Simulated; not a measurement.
Ionisation ladder of americium, from Am XLV to Am LXVI. Each ion is in the ground configuration listed by NIST, and IE = E(next ion) - E(this ion). Method: scalar-relativistic Kohn-Sham, exchange-only LDA, spin-polarised, spherical densities, point nucleus; open shells are filled with parallel spins first (spin-orbit coupling, left out, can overturn this in heavy ions); computed with a radial shooting solver on a logarithmic mesh with Libxc functionals.

| species | configuration | E (hartree) | IE, Delta-SCF (eV) | -e(HOMO) (eV) | HOMO | <r> HOMO (bohr) | IE, NIST (eV) | kind | error (eV) |
|---|---|---|---|---|---|---|---|---|---|
| Am XLV | [Kr] 4d10 4f5 | -29177.4942 | 2171.8 | 2134.5 | 4f up | 0.292 | 2160 | theory | +11.8 |
| Am XLVI | [Kr] 4d10 4f4 | -29097.6831 | 2248.5 | 2210.8 | 4f up | 0.289 | 2240 | theory | +8.5 |
| Am XLVII | [Kr] 4d10 4f3 | -29015.0540 | 2326.0 | 2288.0 | 4f up | 0.287 | 2320 | theory | +6.0 |
| Am XLVIII | [Kr] 4d10 4f2 | -28929.5738 | 2404.5 | 2366.0 | 4f up | 0.285 | 2410 | theory | -5.5 |
| Am XLIX | [Kr] 4d10 4f1 | -28841.2103 | 2483.8 | 2444.9 | 4f up | 0.282 | 2480 | theory | +3.8 |
| Am L | [Kr] 4d10 | -28749.9323 | 2900.0 | 2865.4 | 4d | 0.304 | 2874 | theory | +26.0 |
| Am LI | [Kr] 4d9 | -28643.3608 | 2974.0 | 2939.2 | 4d down | 0.302 | 2946 | theory | +28.0 |
| Am LII | [Kr] 4d8 | -28534.0687 | 3048.4 | 3013.5 | 4d down | 0.300 | 3021 | theory | +27.4 |
| Am LIII | [Kr] 4d7 | -28422.0420 | 3123.1 | 3088.1 | 4d down | 0.299 | 3101 | theory | +22.1 |
| Am LIV | [Kr] 4d6 | -28307.2694 | 3198.1 | 3162.9 | 4d down | 0.297 | 3178 | theory | +20.1 |
| Am LV | [Kr] 4d5 | -28189.7426 | 3292.5 | 3256.4 | 4d up | 0.295 | 3251 | theory | +41.5 |
| Am LVI | [Kr] 4d4 | -28068.7438 | 3369.8 | 3333.5 | 4d up | 0.294 | 3402 | theory | -32.2 |
| Am LVII | [Kr] 4d3 | -27944.9055 | 3447.4 | 3410.9 | 4d up | 0.292 | 3479 | theory | -31.6 |
| Am LVIII | [Kr] 4d2 | -27818.2141 | 3525.4 | 3488.7 | 4d up | 0.291 | 3563 | theory | -37.6 |
| Am LIX | [Kr] 4d1 | -27688.6581 | 3603.6 | 3566.8 | 4d up | 0.289 | 3641 | theory | -37.4 |
| Am LX | [Kr] | -27556.2295 | 4052.4 | 4017.1 | 4p | 0.291 | 3956 | theory | +96.4 |
| Am LXI | [Ar] 3d10 4s2 4p5 | -27407.3067 | 4129.2 | 4094.1 | 4p down | 0.290 | 4033 | theory | +96.2 |
| Am LXII | [Ar] 3d10 4s2 4p4 | -27255.5630 | 4204.8 | 4170.5 | 4p down | 0.289 | 4115 | theory | +89.8 |
| Am LXIII | [Ar] 3d10 4s2 4p3 | -27101.0379 | 4301.9 | 4265.7 | 4p up | 0.288 | 4191 | theory | +110.9 |
| Am LXIV | [Ar] 3d10 4s2 4p2 | -26942.9467 | 4380.1 | 4344.2 | 4p up | 0.286 | 4642 | theory | -261.9 |
| Am LXV | [Ar] 3d10 4s2 4p1 | -26781.9800 | 4457.3 | 4422.0 | 4p up | 0.285 | 4733 | theory | -275.7 |
| Am LXVI | [Ar] 3d10 4s2 | -26618.1774 | 4983.8 | 4948.4 | 4s | 0.272 | 4960 | theory | +23.8 |

Reference values: NIST Atomic Spectra Database (exp. = measured, semi-emp. = semi-empirical, theory = theoretical value adopted there). The ionisation energy per charge of the ion left behind rises most, in proportion, at Am L ([Kr] 4d10), from 50.690 to 57.999 eV. Open shells are spherical and high-spin; term and fine-structure splittings are not resolved. Spin-orbit splitting is averaged out at the scalar-relativistic level.

Time and hardware: 23 timed runs behind this took 0.16 to 0.23 s of wall time each (median 0.2 s), on one thread (processor not recorded).
